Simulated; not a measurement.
Series: H-ended zinc-blende InN [110] rods of face-fused cages. Gas-phase values, no solvent. Each species was relaxed from one start; no search for lower structures was made at this level. In the def2 sets, heavy atoms carry core potentials. All members: neutral, multiplicity 1. Level: PBE-D3(BJ)/def2-SVP.  The ionisation energy is E(N − 1 electrons) − E(N electrons) at the parent's geometry.

```tsv
species	n (atoms other than H)	1/n	vertical ionisation energy (Delta-SCF) (eV)
In23N23H52 rod of 10 cages	46	0.0217	5.85
In19N19H44 rod of 8 cages	38	0.0263	6.09
In15N15H36 rod of 6 cages	30	0.0333	6.40
In11N11H28 rod of 4 cages	22	0.0455	6.80
In7N7H20 rod of 2 cages	14	0.0714	withheld
```

Question: Fit vertical ionisation energy (Delta-SCF) = a + b·x to the 4 complete rows by least squares, with x = 1/n. Give a, b and the rms residual, and predict the withheld value.

Answer: Means of the 4 rows: x̄ = 0.0317, ȳ = 6.285 eV. Σ(x − x̄)² = 0.00032216 and Σ(x − x̄)(y − ȳ) = 0.012694, so b = 39.403 and a = ȳ − b·x̄ = 5.036 eV. The rms residual is 0.037 eV. At x = 0.0714 the line gives 7.85 eV, outside the range of the fitted rows. The run for In7N7H20 rod of 2 cages gave 7.51 eV, so the line is off by 0.34 eV, more than twice the rms residual.

Codes: unnamed code.
